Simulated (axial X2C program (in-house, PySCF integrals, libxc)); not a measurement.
## Outer orbitals of RaO at 2.025 Å, PBE50

Computed with an in-house relativistic program for diatomic molecules. Spin-free means the one-electron spin-free X2C Hamiltonian; two-component (2c) means X2C with spin–orbit coupling and atomic mean-field two-electron Coulomb and Gaunt terms, so the difference of the two also holds small scalar two-electron terms. Basis: Ra dyall-v3z [15s17p11d7f], O dyall-v3z [6s5p2d1f] (cores contracted in-house); Gaussian nuclei, density fitting, unrestricted open shells. Masses: Ra 226.025 u, O 15.995 u.

The distance is close to the 2c PBE0 minimum; the highest filled and lowest empty levels are listed.

Spin-free orbitals, state M_S = 0, Λ = 0 (closed shell) (Löwdin shares):

```tsv
symmetry	occupied	ε (eV)	atomic character
σα	yes	-24.80	63% O s, 24% Ra p, 6% Ra d
π+α	yes	-17.94	98% Ra p
π-α	yes	-17.94	98% Ra p
σα	yes	-16.18	63% Ra p, 16% O s, 12% O p
π-α	yes	-6.35	78% O p, 15% Ra d, 5% Ra f
π+α	yes	-6.35	78% O p, 15% Ra d, 5% Ra f
σα	yes	-5.58	67% O p, 15% Ra d, 13% Ra p
σα	no	-0.99	82% Ra s, 14% Ra p, 3% Ra d
π-α	no	0.23	96% Ra p, 4% Ra d
π+α	no	0.23	96% Ra p, 4% Ra d
σα	no	0.58	70% Ra p, 22% Ra s, 6% Ra d
```

One partner of each degenerate Kramers or spin pair is listed.

Spinors with spin–orbit coupling (state Ω = 0):

```
  ω  occupied  ε (eV)             atomic character     λ mixture
1/2       yes  -25.12   55% O s, 34% Ra p, 5% Ra d   94% σ, 6% π
1/2       yes  -21.09   81% Ra p, 14% O s, 2% Ra d  74% π, 26% σ
3/2       yes  -16.31             98% Ra p, 2% O p        100% π
1/2       yes  -15.21   70% Ra p, 12% O p, 10% O s  80% σ, 20% π
1/2       yes   -6.43   79% O p, 14% Ra d, 5% Ra f   98% π, 2% σ
3/2       yes   -6.33   78% O p, 15% Ra d, 6% Ra f        100% π
1/2       yes   -5.60  66% O p, 15% Ra d, 13% Ra p   98% σ, 2% π
1/2        no   -1.02  82% Ra s, 15% Ra p, 3% Ra d   99% σ, 1% π
1/2        no    0.18            94% Ra p, 5% Ra d   99% π, 1% σ
3/2        no    0.26            97% Ra p, 3% Ra d        100% π
1/2        no    0.58  70% Ra p, 22% Ra s, 6% Ra d        100% σ
```

One partner of each degenerate Kramers or spin pair is listed.

Mulliken charges and populations of the two-component result (they depend on the basis, above all on diffuse functions):

Ra 0.93 e (s 12.03 p 30.01 d 30.85 f 14.19), O -0.93 e (s 3.96 p 4.96 d 0.01).

One determinant describes the state; a PBE0 search over occupations chose it and may have missed a lower one.

Run times: 3 timed runs behind this (inputs of 2 atoms) took 10 s to 1.8 min of wall time each, on one thread of Arm Neoverse N1. The hosts were shared, so the times are rough.
